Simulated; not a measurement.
Consider the formal exchange of groups at the Se–C bond: `[SiH3]CC[SeH]` + `[CH2]1[CH2][GeH2]1` → `[SeH][CH]1[CH2][GeH2]1` + `CC[SiH3]`.

Computed with an electronic-structure code on PBE0-D4/def2-TZVP structures; ΔE is electronic, products minus reactants. CBS: MP2 limit from def2 TZ/QZ plus the TZ coupled-cluster correction, frozen cores. Functionals use def2-TZVPP. B3LYP here is the variant with VWN-RPA as its local correlation; programs differ in this. For Ge, Se outer-core shells are correlated without core-valence functions, which leaves a few kJ/mol of doubt a bond. Scalar relativity is left out up to krypton. Each species was taken in one conformer, which may not be the lowest.

Question: Is it downhill or uphill in electronic energy at CCSD(T)/CBS, and by how much? (Estimate.)

Answer: Computed: Nearly level: ΔE = -1.9 kJ/mol.

Question: What do these levels give: B3LYP-D4, ωB97M-V, PBE, r2SCAN, MP2/def2-QZVPP, SCS-MP2/def2-QZVPP? (An estimate is asked.)

Answer: The calculation gave: B3LYP-D4 -1.3, ωB97M-V -1.3, PBE 0.1, r2SCAN -0.2, MP2/def2-QZVPP -4.8, SCS-MP2/def2-QZVPP -3.9 kJ/mol.

Largest T1 diagnostic among the species: 0.011.

Wall-clock times of runs on species here (9 to 12 atoms): PBE0-D4/def2-TZVPP single point (4 runs), 2.4 to 3.9 s each; CCSD(T)/def2-TZVPP single point (4 runs), 73 s to 4.5 min each. They ran on 2 to 4 threads of Arm Neoverse V1 or Arm Neoverse V2 (where recorded). Some hosts were shared, so the times are rough. The program was a development build.
